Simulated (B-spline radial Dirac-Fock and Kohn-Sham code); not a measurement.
# Ra⁹⁺: eigenvalues, ΔSCF and the reference

System: Ra⁹⁺, configuration 1s2 2s2 2p6 3s2 3p6 3d10 4s2 4p6 4d10 4f14 5s2 5p6 5d10 6s1.

The density-functional columns are spherical, spin-unpolarised Dirac-Kohn-Sham results without Breit or QED terms: −ε is minus the orbital energy of the initial state and ΔSCF the difference of two total energies. The reference in the last column comes from Dirac-Fock ΔSCF + Breit + QED. All numbers are from a B-spline atomic structure program, in eV; a selection of levels is shown. The Kohn-Sham columns are given as differences from the reference. For the 1s level of heavy atoms much of the gap between ΔSCF and the reference is the Breit and QED part, -629.9 eV here; for other levels the error of the functional can be larger.

```csv
level,LDA −ε − DF,LDA ΔSCF − DF,Dirac-Fock
K (1s),-98.2,+622.9,104038.8
L1 (2s),-185.8,-44.8,19366.8
L2 (2p1/2),-119.7,+63.0,18612.4
L3 (2p3/2),-152.0,-5.6,15572.7
M1 (3s),-112.6,-66.8,4956.6
M2 (3p1/2),-89.9,-40.6,4617.3
M3 (3p3/2),-90.6,-47.2,3918.9
M4 (3d3/2),-66.7,-15.1,3377.8
M5 (3d5/2),-69.1,-19.6,3235.1
N1 (4s),-67.2,-44.2,1341.5
N2 (4p1/2),-57.4,-34.3,1190.5
N3 (4p3/2),-56.4,-34.9,1011.1
N4 (4d3/2),-42.4,-20.8,767.7
N5 (4d5/2),-42.2,-21.1,734.4
N6 (4f5/2),-21.7,-0.2,413.3
N7 (4f7/2),-22.0,-0.8,405.3
O2 (5p1/2),-20.4,-7.3,322.1
O3 (5p3/2),-20.8,-8.6,282.6
O4 (5d3/2),-10.0,+1.2,193.7
O5 (5d5/2),-10.1,+0.8,187.9
P1 (6s),-3.6,+3.8,139.7
```

For the outermost level NIST gives 140 ± 2.2 eV (theoretical); the differences from it are LDA −ε -3.87, LDA ΔSCF +3.50, Dirac-Fock -0.26 eV.

Values without a named source are computed, but for edge energies of neutral atoms, which are taken from tables.
